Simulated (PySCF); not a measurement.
## SiGe2H7ClO

The system: SiGe2H7ClO, a small molecule; neutral, singlet. The structure, one conformer, was relaxed in the gas phase by PBE0-D3(BJ)/def2-SVP. No frequency run checks that it is a minimum.

SMILES: [SiH3][GeH]([Cl])[O][GeH3]

Coordinates in Å:
```
Ge1    -0.551    0.953   -0.627
Si2    -1.651   -1.125   -1.013
O3      1.175    0.695   -0.363
Ge4     2.008    0.185    1.137
Cl5    -1.371    1.719    1.250
H6     -0.680    2.078   -1.667
H7     -1.397   -1.994    0.173
H8     -3.117   -0.899   -1.178
H9     -1.093   -1.765   -2.241
H10     2.174    1.402    2.061
H11     3.364   -0.356    0.664
H12     1.176   -0.918    1.822
```

Shieldings: GIAO PBE0/pcSseg-1. Shifts are against computed references at the same level: H TMS (σ 31.27 ppm), Si TMS (σ 352.0 ppm). Core levels by delta-SCF with SCAN, pcX-2 on the ionised atom and pcseg-1 elsewhere, spin-free X2C (2p3/2 is the spin-free 2p value less a third of a first-order spin-orbit splitting); from the vacuum level, for chosen atoms.

Task: Give the shieldings and core levels atom by atom.

Result: 
| atoms | bonded to | σ (ppm) | δ (ppm) | core level (eV) |
| --- | --- | --- | --- | --- |
| Ge1 | 1 Cl + 1 O + 1 Si + 1 H | 1253.0 | - | - |
| Si2 | 1 Ge + 3 H | 450.4 | -98.4 | 2p3/2 106.96 |
| O3 | 2 Ge | 295.9 | - | 1s 537.04 |
| Ge4 | 1 O + 3 H | 1412.8 | - | - |
| Cl5 | 1 Ge | 893.2 | - | 2p3/2 205.24 |
| H6 | 1 Ge | 24.98 | 6.28 | - |
| H7 H8 H9 | 1 Si | 27.53 | 3.74 | - |
| H10 H11 H12 | 1 Ge | 26.11 | 5.16 | - |

Values are those of this one static structure, with the three H of a rotating XH3 group averaged; atoms that internal rotation interchanges would show their mean in an NMR spectrum.

Task: By CAM-B3LYP/def2-SVPD (TDDFT singlets, Tamm-Dancoff triplets, ionisation by delta-SCF), where does absorption start, and what does vertical ionisation take?

Result: The lowest singlet lies at 6.26 eV (f 0.010), the strongest of the first 6 at 7.14 eV (f 0.243), the lowest triplet at 5.72 eV; vertical ionisation takes 9.87 eV.

Shieldings and excitations lack spin-orbit coupling, which matters at and next to atoms heavier than Zn.

The 3 runs behind this took 6 min in all, one thread each of Arm Neoverse V1 on a shared host, launched as `OMP_NUM_THREADS=1 python cluster_run.py task.json out`.
